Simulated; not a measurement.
Values are calculated unless marked as measured or tabulated.
Hg38+, 42 electrons, occupied as [Kr] 4d6.

Level of theory: scalar-relativistic Kohn-Sham, PBE, spin-polarised, spherical densities, finite nucleus; open shells are filled with parallel spins first (spin-orbit coupling, left out, can overturn this in heavy ions); Fermi nuclear charge, rms radius 5.4648 fm (a radial shooting solver on a logarithmic mesh with Libxc functionals).

Energy parts (eV):
part                       energy
total                  -510417.01
kinetic                 575514.78
electron-nucleus      -1198476.36
Hartree                 120814.02
exchange-correlation     -8269.45

Orbitals (lengths in bohr, moments of r in powers of bohr; r(max) is where P^2 peaks):
orbital  occ.  eigenvalue (eV)      <r>   r(max)
1s up       1        -84776.98  0.01659  0.01023
1s down     1        -84776.90  0.01659  0.01023
2s up       1        -16384.67  0.06994  0.05916
2s down     1        -16379.93  0.06993  0.05915
2p up       3        -14359.82  0.06328  0.04907
2p down     3        -14355.92  0.06328  0.04906
3s up       1        -5116.419   0.1794   0.1662
3s down     1        -5114.128   0.1793   0.1663
3p up       3        -4529.611   0.1804   0.1657
3p down     3        -4527.050   0.1803   0.1657
3d up       5        -3921.557   0.1631   0.1348
3d down     5        -3917.638   0.1631   0.1349
4s up       1        -2221.554   0.3689   0.3597
4s down     1        -2210.244   0.3691   0.3596
4p up       3        -2009.049   0.3830   0.3732
4p down     3        -1997.943   0.3833   0.3732
4d up       5        -1771.200   0.3835   0.3688
4d down     1        -1760.099   0.3839   0.3688

The highest occupied level is 4d down at -1760.1 eV. Summed over all electrons, <r^2> = 2.963 bohr^2, which gives a Langevin (diamagnetic) susceptibility term of -2.35 x 10^-6 cm^3/mol. Spin moment in Bohr magnetons: 4. The density falls to 0.001 e/bohr^3 at r = 1.04 bohr.

Timing: the run behind this needed 0.2 s of wall time on one thread (processor not recorded).
